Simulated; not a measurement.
Reactions of BClH₄OSSi, SMILES `[SiH3]OB(S)Cl`.

Calculated with an electronic-structure code (gas phase, PBE0-D4/def2-TZVP geometries, no zero-point term in ΔE). CCSD(T)/CBS is the MP2 limit (def2-TZVPP, def2-QZVPP) plus CCSD(T) − MP2 in def2-TZVPP, frozen cores. This one scheme is used for every species, atoms too. No spin–orbit coupling; open shells (•) take unrestricted orbitals. Spin–orbit coupling would lower the free atoms: a little for Cl. For Ga, Ge outer-core shells are correlated without core-valence functions, so the limit isn't a true one: a few kJ/mol of doubt a bond, and 10 to 20 or more in all where bonds break to atoms. Scalar relativity is left out up to krypton. Each species was taken in one conformer, which may not be the lowest.

Task: Order these by ΔE at CCSD(T)/CBS, lowest first. (An estimate is asked.)
A. `[SiH3]OB(S)Cl` → `[SiH3]O[B]S`• + Cl•
B. `[SiH3]OB(S)Cl` + NH₃ → `NB(S)O[SiH3]` + HCl
C. `[SiH3]OB(S)Cl` + `[NH2][Ga]([NH2])[NH2]` → `NB(Cl)O[SiH3]` + `[NH2][Ga]([NH2])[SH]`
D. `[SiH3]OB(S)Cl` + `C=[CH][GeH3]` → `C=CB(S)Cl` + `[SiH3][O][GeH3]`
E. `[SiH3]OB(S)Cl` + CH₃OH → `COB(S)O[SiH3]` + HCl
F. `[SiH3]OB(S)Cl` + H–F → `FB(S)Cl` + silanol
G. `[SiH3]OB(S)Cl` + H₂ → `[SiH3]OBCl` + H₂S

Result: C (-23.9 kcal/mol), E (-10.8 kcal/mol), B (-3.7 kcal/mol), F (-0.1 kcal/mol), G (+9.2 kcal/mol), D (+11.6 kcal/mol), A (+120.7 kcal/mol).

Largest T1 diagnostic: 0.016, for `[SiH3]O[B]S`•.

Wall times of runs on species here (2 to 13 atoms): PBE0-D4/def2-TZVPP single point (19 runs), 0.05 to 4.8 s each on 2 to 4 threads, plus one NVIDIA H100 GPU for one of the runs; PBE0-D4/def2-TZVP vibrational analysis (17 runs), 0.15 s to 3.2 min each on 2 to 4 threads, plus one NVIDIA H100 GPU for one of the runs. They ran on various AMD EPYC and Arm Neoverse processors (where recorded). Some hosts and some GPUs were shared, and the program was a development build.
